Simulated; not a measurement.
The nobelium ion No88+, configuration [Ne] 3s2 3p2. Calculated with a radial shooting solver on a logarithmic mesh with Libxc functionals: scalar-relativistic Kohn-Sham, r2SCAN, spin-polarised, spherical densities, finite nucleus; open shells are filled with parallel spins first (spin-orbit coupling, left out, can overturn this in heavy ions); meta-GGA in the generalised Kohn-Sham scheme; Fermi nuclear charge, rms radius 5.9 fm (estimated from 0.836 A^(1/3) + 0.57 fm).

Unscreened Slater integrals over Kohn-Sham orbitals (eV). They are taken over the spin-up orbitals.

integral,value
"F0(3p,3p)",200.17
"F2(3p,3p)",99.066
"F0(3p,3s)",202.76
"G1(3p,3s)",131.57
"F0(3p,2p)",265.39
"F2(3p,2p)",69.359
"G0(3p,2p)",28.459
"G2(3p,2p)",31.490
"F0(3p,2s)",261.94
"G1(3p,2s)",23.195
"F0(3s,3s)",206.01
"F0(3s,2p)",267.77
"G1(3s,2p)",29.362
"F0(3s,2s)",266.35
"G0(3s,2s)",24.024
"F0(2p,2p)",536.40
"F2(2p,2p)",250.91
"F0(2p,2s)",519.93
"G1(2p,2s)",305.99
"F0(2s,2s)",512.56

Derived for the open shells (J is the average intra-shell exchange parameter used in DFT+U). 3p: J = F2/5 = 19.81 eV.

Run time: the run behind this needed 0.09 s of wall time on one thread (processor not recorded).
